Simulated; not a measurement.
Process, species as SMILES: C[CH]NCC -> CC[N]CC
Structures are relaxed separately at B3LYP-D3(BJ)/def2-TZVP, one conformer each, not searched for the lowest. Frequencies are from the program.

Property: isomerisation energy (enthalpy at 298 K, with B3LYP-D3(BJ) rigid-rotor harmonic-oscillator terms), in kcal/mol. Valence correlation only, unless marked. UHF or UKS for open shells. Spin-orbit coupling is left out. Non-relativistic unless marked X2C. CBS(X,Y): correlation extrapolated as X^-3; Hartree-Fock from the larger set.

```json
[
 {"level": "HF/cc-pVDZ", "program": "unnamed code", "isomerisation energy (kcal/mol)": "-7.3"}
]
```

Question: Predict the CCSD(T)/CBS(cc-pVTZ,cc-pVQZ) result.

Answer: 1.5 kcal/mol, so HF/cc-pVDZ differs from it by -8.8 kcal/mol.
